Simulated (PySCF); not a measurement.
All of these have the formula C6H7N. Method: TDDFT PBE0/def2-SVPD, vertical, gas phase, core orbitals frozen in the response in PySCF. Geometries: GFN2-xTB; one conformer of each isolated species. Triplets are in the Tamm–Dancoff approximation.

**Question.** Rank by computed lowest triplet energy, lowest first.
A. `Cc1cccnc1`
B. `C=C/C=C/CC#N`
C. `C=C/C=C\C1=NC1`
D. `N#CCC=C1CC1`

**Answer.** C (2.38 eV), B (3.17 eV), A (4.12 eV), D (4.40 eV).

| SMILES | T1 (eV) | f (S1) | first f ≥ 0.01 (nm) | α (au) | gap (eV) | S1 mainly |
| --- | --- | --- | --- | --- | --- | --- |
| C=C/C=C\C1=NC1 | 2.38 | 0.000 | 278 | 86.4 | 4.74 | H-1→L (98%) |
| C=C/C=C/CC#N | 3.17 | 0.835 | 215 | 81.9 | 5.91 | H→L (96%) |
| Cc1cccnc1 | 4.12 | 0.004 | 225 | 73.8 | 6.51 | H→L (99%) |
| N#CCC=C1CC1 | 4.40 | 0.004 | 176 | 74.0 | 7.52 | H-1→L (95%) |

H and L stand for HOMO and LUMO.

- `C=C/C=C\C1=NC1`: Löwdin shares by element: HOMO carbon 48% or more, nitrogen 20% (atoms not listed hold the other 32%); LUMO carbon 54% or more, nitrogen 15% (atoms not listed hold the other 31%).
- `C=C/C=C/CC#N`: Löwdin shares by element: HOMO carbon 85% or more (atoms not listed hold the other 15%); LUMO carbon 78% or more (atoms not listed hold the other 22%).
- `Cc1cccnc1`: Löwdin shares by element: HOMO nitrogen 58%, carbon 26% or more (atoms not listed hold the other 15%); LUMO carbon 49% or more, nitrogen 22% (atoms not listed hold the other 29%).
- `N#CCC=C1CC1`: Löwdin shares by element: HOMO carbon 81% or more (atoms not listed hold the other 19%); LUMO carbon 64% or more (atoms not listed hold the other 36%).

Timing: 4 timed runs behind this (TDDFT PBE0/def2-SVPD; inputs of 14 atoms) took 18 to 47 s of wall time each, on one thread of various Arm Neoverse and Intel Xeon processors (where recorded). Some hosts were shared with other jobs.
